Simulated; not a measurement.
The gradient vanishes at this geometry of BH4.

```xyz
5

B      0.0000     0.0000     0.4565
H      1.0801     0.0000    -0.1141
H      0.0000     1.0801    -0.1141
H     -1.0801     0.0000    -0.1141
H      0.0000    -1.0801    -0.1141
```
Charge 0, spin multiplicity 2.

Problem. Is this stationary point a minimum or a saddle point for PBE/6-31G*, unrestricted as run? Give the evidence from the Hessian.

Solution. Saddle of order 3, 695i, 654i, 654i cm⁻¹. Vibrational wavenumbers (cm⁻¹): 695i, 654i, 654i, 854, 1083, 2332 (the lowest ones). The lowest imaginary mode moves mainly H2, H3, H4, H5. Stepping along it and relaxing lowers the energy by 28.7 kcal/mol: the bonds are kept, in a shape that is four-coordinate with largest angles of 139° and 139° (that point against this one: sorted bond angles differing by up to 20°), and the point group is then D2d (minimum). Another start of this set ends 0.79 kcal/mol lower than the final point (four-coordinate with largest angles of 128° and 113°; that end against the D2d minimum: B–H 1.20/1.29 against 1.23 Å; sorted bond angles differing by up to 45°, perhaps another electronic state; C2v). At the final point <S²> = 0.75.
